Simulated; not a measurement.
Reactions of `N[CH2][SnH2][NH2]`.

Isolated molecules relaxed with PBE0-D4/def2-TZVP; ΔE leaves out vibrations. CBS: MP2 limit from def2 TZ/QZ plus the TZ coupled-cluster correction, frozen cores. This one scheme is used for every species. Functionals use def2-TZVPP. B3LYP here is the variant with VWN-RPA as its local correlation; programs differ in this. Triplets are unrestricted, without spin–orbit coupling. Elements past krypton have def2 core potentials. For Br, Sn, Te outer-core shells are correlated without core-valence functions, which leaves a few kJ/mol of doubt a bond. Scalar relativity is left out up to krypton. Each species was taken in one conformer, which may not be the lowest.

```csv
reaction,CCSD(T)/CBS(def2) (kJ/mol)
`N[CH2][SnH2][NH2]` + H₂Te → `NC[TeH]` + `[NH2][SnH3]`,13
`N[CH2][SnH2][NH2]` → `[CH2]` (triplet) + `[NH2][SnH2][NH2]`,?
`N[CH2][SnH2][NH2]` + `NBCl` → `[NH2][SnH2][NH2]` + `NCBCl`,103
`N[CH2][SnH2][NH2]` + `O[SiH](F)[SiH3]` → `N[CH2][SnH3]` + `N[SiH2][SiH](O)F`,-39
`N[CH2][SnH2][NH2]` + H₂O → `[NH2][SnH2][OH]` + CH₃NH₂,?
`N[CH2][SnH2][NH2]` + NH₃ → `[NH2][SnH2][NH2]` + CH₃NH₂,-24
`N[CH2][SnH2][NH2]` + `O[SiH2]N[SiH3]` → `[NH2][SnH2][SiH2]O` + `NCN[SiH3]`,80
`N[CH2][SnH2][NH2]` + HCl → `[NH2][SnH2][Cl]` + CH₃NH₂,-129
`N[CH2][SnH2][NH2]` + `CO[SiH2]S[SiH3]` → `C[O][SnH2][NH2]` + `NC[SiH2]S[SiH3]`,?
`N[CH2][SnH2][NH2]` + HBr → `[NH2][SnH2][Br]` + CH₃NH₂,-137
```

(1) Fill in the missing values. (An estimate is asked.)

Largest T1 diagnostic: 0.013, for `[NH2][SnH2][OH]`.

Answers

(1) The calculation gave: `N[CH2][SnH2][NH2]` → `[CH2]` (triplet) + `[NH2][SnH2][NH2]`: +367.4 kJ/mol; `N[CH2][SnH2][NH2]` + H₂O → `[NH2][SnH2][OH]` + CH₃NH₂: -45.5 kJ/mol; `N[CH2][SnH2][NH2]` + `CO[SiH2]S[SiH3]` → `C[O][SnH2][NH2]` + `NC[SiH2]S[SiH3]`: +57.3 kJ/mol.

Wall times of runs on species here (2 to 14 atoms): PBE0-D4/def2-TZVPP single point (25 runs), 0.2 to 4.9 s each on 2 to 4 threads, plus one NVIDIA H100 GPU for one of the runs; PBE0-D4/def2-TZVP vibrational analysis (19 runs), 0.8 s to 5 min each on 2 to 4 threads. They ran on various AMD EPYC, Arm Neoverse and Intel Xeon processors (where recorded). Some hosts and some GPUs were shared, and the program was a development build.
